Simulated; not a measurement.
Md9+, configuration [Rn] 5f6 (the NIST ground configuration).

Method: scalar-relativistic Kohn-Sham, PBE, spin-polarised, spherical densities, finite nucleus; open shells are filled with parallel spins first (spin-orbit coupling, left out, can overturn this in heavy ions); Fermi nuclear charge, rms radius 5.89 fm (estimated from 0.836 A^(1/3) + 0.57 fm); computed with a radial shooting solver on a logarithmic mesh with Libxc functionals.

Energy parts (eV):
total: -968361.79
kinetic: 1189989.15
electron-nucleus: -2483946.62
Hartree: 340679.68
exchange-correlation: -15083.99

Orbitals (lengths in bohr, moments of r in powers of bohr; <r^-3> diverges for s and p1/2; r(90%) holds 90 % of the orbital's charge):
orbital  occ.  eigenvalue (eV)   <1/r>  <r^-3>  r(90%)      <r>
1s up       1        -146371.7   146.7       -  0.0221  0.01181
1s down     1        -146371.7   146.7       -  0.0221  0.01181
2s up       1        -28534.02   34.66       -  0.0777  0.04951
2s down     1        -28533.97   34.66       -  0.0777  0.04951
2p up       3        -22861.50   27.27   71450  0.0779  0.04751
2p down     3        -22861.46   27.27   71450  0.0779  0.04751
3s up       1        -7535.862   12.64       -   0.189   0.1281
3s down     1        -7534.648   12.64       -   0.189   0.1281
3p up       3        -5993.876   10.60   17990   0.202   0.1346
3p down     3        -5992.574   10.60   17990   0.202   0.1346
3d up       5        -4843.830   9.711    1816   0.190   0.1231
3d down     5        -4842.795   9.712    1817   0.190   0.1231
4s up       1        -2139.036   5.545       -   0.392   0.2747
4s down     1        -2138.285   5.544       -   0.392   0.2747
4p up       3        -1636.967   4.743    4974   0.433   0.3001
4p down     3        -1636.348   4.742    4972   0.433   0.3001
4d up       5        -1198.699   4.276   466.3   0.457   0.3100
4d down     5        -1197.992   4.276   466.1   0.457   0.3099
4f up       7        -758.9894   3.937   108.0   0.458   0.2991
4f down     7        -757.8408   3.938   108.0   0.458   0.2990
5s up       1        -617.9496   2.581       -   0.779   0.5541
5s down     1        -614.3368   2.589       -   0.777   0.5528
5p up       3        -455.1653   2.197    1318   0.886   0.6263
5p down     3        -450.6566   2.204    1329   0.885   0.6249
5d up       5        -301.7461   1.875   107.5    1.02   0.7110
5d down     5        -296.7277   1.879   108.2    1.02   0.7102
5f up       6        -156.5150   1.467   17.12    1.32   0.8782
5f down     0        -151.6212   1.460   17.00    1.33   0.8846
6s up       1        -202.7824   1.208       -    1.56    1.117
6s down     1        -199.0636   1.195       -    1.57    1.125
6p up       3        -154.9375   1.007   309.2    1.83    1.307
6p down     3        -152.3381  0.9935   298.1    1.85    1.320

The highest occupied level is 6p down at -152.34 eV. For comparison, the ionisation energy in NIST's Atomic Spectra Database is 162 eV (theoretical). In exact Kohn-Sham theory the highest level is minus the ionisation energy, but local and semilocal functionals leave it too shallow, through self-interaction and a potential that decays too fast; potentials with the right tail come closer. The spin density at the nucleus is -27.3 e/bohr^3 (1s 0.1, 2s -6.8, 3s -47.9, 4s 44.2, 5s -146.0, 6s 129.2). The electron density at the nucleus is 1.496e+07 e/bohr^3 (large components only). Spin moment in Bohr magnetons: 6.

Timing: the calculation behind this took 0.31 s of wall time on one thread (processor not recorded).
